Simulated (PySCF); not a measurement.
A TDDFT job was run through a driver script with this input:

```
{"job": {"kind": "uv", "xc": "B3LYP", "basis": "def2-SVPD", "nstates": 8, "ntriplets": 3}, "charge": 0, "multiplicity": 1}
C      2.778439    -0.390507    -0.303127
C      1.509277    -0.325886    -0.661823
C      0.385216    -0.054416     0.273819
C     -0.763424    -1.097085     0.187465
C     -1.707285    -0.003640    -0.289661
C     -1.753734     1.089833     0.730970
C     -0.599018     1.012838    -0.217077
H      3.564679    -0.593215    -1.010103
H      3.084522    -0.242993     0.719957
H      1.223283    -0.473180    -1.695707
H      0.768070     0.120568     1.282600
H     -0.572461    -1.861928    -0.562556
H     -1.037332    -1.577597     1.126636
H     -2.477229    -0.139376    -1.031444
H     -2.466022     1.883025     0.557473
H     -1.604972     0.854345     1.775240
H     -0.339006     1.811244    -0.892572
```

The program printed:

```
coarse grid: 13808 points
cycle   1  E = -272.3833353677  dE =  9.792e-01  |g| = 4.221e-01  |ddm| = 9.114e+00
cycle   2  E = -272.3663256433  dE =  1.701e-02  |g| = 5.032e-01  |ddm| = 2.193e+00
cycle   3  E = -272.4358164308  dE = -6.949e-02  |g| = 5.014e-02  |ddm| = 1.177e+00
cycle   4  E = -272.4361362540  dE = -3.198e-04  |g| = 3.272e-02  |ddm| = 2.376e-01
cycle   5  E = -272.4363940318  dE = -2.578e-04  |g| = 9.416e-03  |ddm| = 7.772e-02
cycle   6  E = -272.4364147768  dE = -2.075e-05  |g| = 3.185e-03  |ddm| = 2.801e-02
cycle   7  E = -272.4364173773  dE = -2.600e-06  |g| = 2.348e-04  |ddm| = 7.802e-03
final grid: 132176 points
cycle   8  E = -272.4944399561  dE = -6.685e-05  |g| = 5.996e-03  |ddm| = 2.882e-01
cycle   9  E = -272.4944343119  dE =  5.644e-06  |g| = 7.624e-03  |ddm| = 3.154e-02
cycle  10  E = -272.4944498192  dE = -1.551e-05  |g| = 1.021e-03  |ddm| = 1.958e-02
cycle  11  E = -272.4944500738  dE = -2.545e-07  |g| = 2.886e-04  |ddm| = 2.752e-03
cycle  12  E = -272.4944500930  dE = -1.922e-08  |g| = 1.021e-04  |ddm| = 9.072e-04
cycle  13  E = -272.4944500955  dE = -2.457e-09  |g| = 2.220e-05  |ddm| = 3.093e-04
cycle  14  E = -272.4944500956  dE = -1.259e-10  |g| = 3.174e-06  |ddm| = 7.695e-05
converged SCF energy = -272.4944500956

Static polarisability (au): isotropic 79.390, principal 67.792 70.351 100.027

Singlet excitations
state   eV       nm        f      main configurations
  1   6.5683    188.8   0.07453   H->L 0.51, H-1->L 0.47
  2   6.8915    179.9   0.03961   H->L+1 0.87, H->L+3 0.08
  3   7.0057    177.0   0.08957   H->L+2 0.45, H-2->L 0.21, H-1->L 0.19
  4   7.0357    176.2   0.05881   H->L+2 0.47, H-2->L 0.28, H-1->L 0.09
  5   7.1962    172.3   0.00959   H->L+3 0.58, H-1->L+1 0.25
  6   7.3295    169.2   0.16509   H-2->L 0.31, H-1->L+1 0.21, H->L 0.16
  7   7.4232    167.0   0.05418   H-1->L+1 0.44, H->L+3 0.23
  8   7.5226    164.8   0.04022   H->L+4 0.42, H-1->L+2 0.41

Triplet excitations (Tamm-Dancoff, eV): 4.5108 6.5418 6.7965
```

The calculation used TDDFT B3LYP/def2-SVPD, vertical, gas phase, core orbitals frozen in the response in PySCF. Geometry: GFN2-xTB, one conformer, isolated molecule.

(1) Give the mean polarisability in Å³.

(2) Give the energy of state 8 in hartree, cm⁻¹ and kJ/mol.

(3) What is the total energy of state 8 at this geometry?

(4) How many basis functions and electrons does this run hold?

(5) Which orbital energies lie behind H and L?

(6) Write the structure that the coordinates describe.

Results:

(1) 79.39 au × 0.148185 = 11.76 Å³.

(2) 0.27645 hartree, 60674 cm⁻¹, 725.8 kJ/mol.

(3) -272.49445 + 0.27645 = -272.21800 hartree.

(4) 220 basis functions for 52 electrons in 26 doubly occupied orbitals.

(5) HOMO -7.00 eV and LUMO 0.11 eV, a gap of 7.11 eV; state 1 differs from that by -0.54 eV.

(6) `C=C[C@@H]1C[C@H]2C[C@H]21` (C7H10), point group C1.

The SCF starts on a coarse grid; the energy jumps when the final grid takes over, and dE counts afresh there. H and L stand for HOMO and LUMO.

The TDDFT B3LYP/def2-SVPD run behind this (17 atoms in its input) took 51 s (wall time) on one thread (processor not recorded).
